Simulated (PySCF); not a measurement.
# ¹⁵N chemical shifts

[PySCF 2.14: geometry: GFN2-xTB; shielding tensors at PBE0/pcSseg-1 (GIAO); one computed conformer; no relativistic terms; rapidly exchanging positions averaged; gas phase]

Shieldings were converted by a linear fit to measured shifts: ¹⁵N: δ = -148.07 − 0.921σ (rms 6.3 ppm, 71 shifts vs CH3NO2, solution or neat liquid). Occasional misses reach two or three times the rms, and more in compound classes unlike the fitted ones.

(1) Give the ¹⁵N shifts of `C=C1CC[C@H]1NC(C)=O`, `C[C@@H](C#CC(N)=S)C=O`, `N[SiH2]N(C=O)CC(F)(F)F`.

(2) Order these by ¹⁵N shift, lowest first.
A. C=C(/C=C/C)NC(C)=O
B. CN(C)C(=O)[C@]12C[C@H]1C2
C. C[S@@](=O)c1ccccn1
D. CC(C)[N+](=O)[O-]

## Answers

(1) 
```json
{"compound": "C=C1CC[C@H]1NC(C)=O", "environment": "amide-type nitrogen", "δ (ppm)": "-252.7"}
{"compound": "C[C@@H](C#CC(N)=S)C=O", "environment": "thioamide-type nitrogen", "δ (ppm)": "-255.5"}
{"compound": "[NH2:1][SiH2:2][N:3]([CH:4]=[O:5])[CH2:6][C:7]([F:8])([F:9])[F:10]", "environment": "N3: amide-type nitrogen", "δ (ppm)": "-273.2"}
{"compound": "[NH2:1][SiH2:2][N:3]([CH:4]=[O:5])[CH2:6][C:7]([F:8])([F:9])[F:10]", "environment": "N1: nitrogen bonded to Si, 2 H", "δ (ppm)": "-379.2"}
```

(2) B (-276.6 ppm, amide-type nitrogen), A (-255.2 ppm, amide-type nitrogen), C (-74.6 ppm, pyridine-type ring nitrogen), D (-2.0 ppm, nitrogen bonded to C, 2 O).

Time and hardware: 7 timed runs behind this (PBE0/pcSseg-1 NMR shielding; inputs of 13 to 20 atoms) took 14 s to 2 min of wall time each (median 55 s), on one thread of Intel Xeon at 2.5 GHz or Intel Xeon at 2.7 GHz (where recorded). Some hosts were shared, so the times are rough.
